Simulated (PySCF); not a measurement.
A PySCF script (with the pyscf-properties extension) for the NMR shieldings of SMILES FB(CC(C)C)Br, C$_{4}$H$_{9}$BBrF, on a GFN2-xTB geometry:

```python
import basis_set_exchange as bse
import numpy as np
from pyscf import gto, dft
from pyscf.prop import nmr

atoms = """
C    -1.270347   -1.046345    0.873079
C    -0.353684    0.092072    0.431739
C    -1.034167    0.934382   -0.645291
C     0.981062   -0.470992   -0.088792
B     2.099368    0.593960   -0.408510
F     2.061143    1.821558    0.063278
Br    3.614368    0.169347   -1.443356
H    -2.214277   -0.652276    1.241797
H    -0.810062   -1.629127    1.667891
H    -1.479501   -1.711082    0.037332
H    -0.147216    0.732981    1.296146
H    -1.225325    0.334830   -1.533420
H    -1.983198    1.319686   -0.280694
H    -0.410758    1.779633   -0.927750
H     0.783056   -1.101259   -0.962556
H     1.381939   -1.158423    0.667696
"""
names = dict.fromkeys(["C", "B", "F", "Br", "H"], "pcSseg-1")
basis = {el: gto.basis.parse(bse.get_basis(n, elements=[el], fmt="nwchem")) for el, n in names.items()}
mol = gto.M(atom=atoms, basis=basis, charge=0, verbose=0)
mf = dft.RKS(mol, xc="PBE0")
mf.grids.level = 2
mf.grids.alignment = dft.numint.BLKSIZE   # the property module wants whole blocks of grid points
mf.conv_tol = 1e-9
mf.kernel()

calc = nmr.RKS(mf)   # GIAO
C = mf.mo_coeff
Co = C[:, mf.mo_occ > 0]
resp = mf.gen_response(singlet=True, hermi=2)
def vind(x):   # induced exchange potential for any number of trial vectors
    d = np.einsum("pi,xij,qj->xpq", C, 2 * x.reshape(-1, C.shape[1], Co.shape[1]), Co, optimize=True)
    return np.einsum("xpq,pi,qj->xij", resp(d - d.transpose(0, 2, 1)), C, Co, optimize=True).ravel()
mo1, _ = nmr.rhf.solve_mo1(calc, with_cphf=vind)
sigma = calc.kernel(mo1)
for i, s in enumerate(sigma):   # ppm
    w = np.linalg.eigvalsh((s + s.T) / 2)
    print("%2d %-2s iso %8.1f  s11 %8.1f  s22 %8.1f  s33 %8.1f" % (i, mol.atom_pure_symbol(i), w.mean(), *w))
```

Problem. Give the expected output.

Solution. 
```
 0 C  iso    159.5  s11    140.8  s22    150.4  s33    187.3
 1 C  iso    158.3  s11    153.6  s22    159.4  s33    161.9
 2 C  iso    161.2  s11    145.7  s22    151.1  s33    186.8
 3 C  iso    146.9  s11    121.4  s22    134.9  s33    184.6
 4 B  iso     47.9  s11     -0.6  s22     69.0  s33     75.3
 5 F  iso    173.2  s11      4.9  s22    103.8  s33    411.0
 6 Br iso   2279.4  s11   1691.6  s22   2428.6  s33   2717.9
 7 H  iso     30.6  s11     26.1  s22     28.0  s33     37.7
 8 H  iso     30.7  s11     26.3  s22     28.4  s33     37.3
 9 H  iso     31.0  s11     27.8  s22     29.3  s33     36.0
10 H  iso     29.8  s11     26.0  s22     28.9  s33     34.4
11 H  iso     31.2  s11     28.3  s22     29.3  s33     36.0
12 H  iso     30.6  s11     26.3  s22     27.8  s33     37.8
13 H  iso     30.4  s11     25.3  s22     30.4  s33     35.6
14 H  iso     30.3  s11     26.2  s22     30.8  s33     34.0
15 H  iso     30.1  s11     25.1  s22     31.1  s33     34.2
```

These numbers come from an equivalent density-fitted implementation of the same equations, which agrees with the script to about 0.01 ppm for H and up to a few tenths of a ppm for heavy atoms, so last digits may differ.

Relativistic effects, spin–orbit coupling among them, are left out; they matter for Br and for the light atoms bonded to it.

Size and cost of the density-fitted run: 188 basis functions, 66 s wall time on 1 thread of an Arm Neoverse N1, shared host; peak memory 0.81 GiB.
